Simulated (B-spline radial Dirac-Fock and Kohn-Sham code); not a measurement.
**Ionisation of each subshell: Ds¹⁰²⁺**

System: darmstadtium as Ds¹⁰²⁺, [He] 2s2 2p4 (predicted ground configuration); nuclear rms radius 6.0522 fm (A = 282).

These are calculated numbers from a B-spline atomic structure program; the model is Dirac-Fock (average of configuration) total-energy differences with a finite nucleus, the Breit interaction including its frequency dependence, and self-energy and vacuum-polarisation corrections. Correlation and solid-state effects are left out. Energies are counted from the vacuum level.

All terms are in eV, carry their sign (relaxation lowers the binding energy) and add up to the binding energy; ⟨r⟩ is the mean radius of the orbital in the initial state.

| subshell | −ε (Koopmans) | relaxation | Gaunt | retardation | self-energy | vacuum polarisation | binding energy | ⟨r⟩ (bohr) |
| --- | --- | --- | --- | --- | --- | --- | --- | --- |
| K | 197053.5 | -27.63 | -868.27 | 57.27 | -754.49 | 254.75 | 195715.1 | 0.010 |
| L1 | 49553.4 | -3.01 | -114.89 | 8.85 | -149.13 | 50.38 | 49345.6 | 0.041 |
| L2,3 | 42049.6 | -3.07 | -127.57 | 24.99 | -22.36 | 3.83 | 41925.4 | 0.044 |

For the deepest level, K (1s), the Breit terms make up -0.414 % of the binding energy, QED -0.255 % and orbital relaxation -0.014 %.

Going to the tabulated ground configuration of the next ion removes an electron from L2,3 (2p), computed at 41925.4 eV. NIST lists 38500 ± 500 eV as the ionisation energy of this species (theoretical), -3425.43 eV from the computed value. Where a p, d or f shell is open in either ion the computed value averages over both j values and all terms, while the table refers to the lowest levels; that difference holds spin-orbit splitting (largest in heavy or highly charged ions), term energies where several electrons share open shells, and correlation, and it can reach 10 % or more.
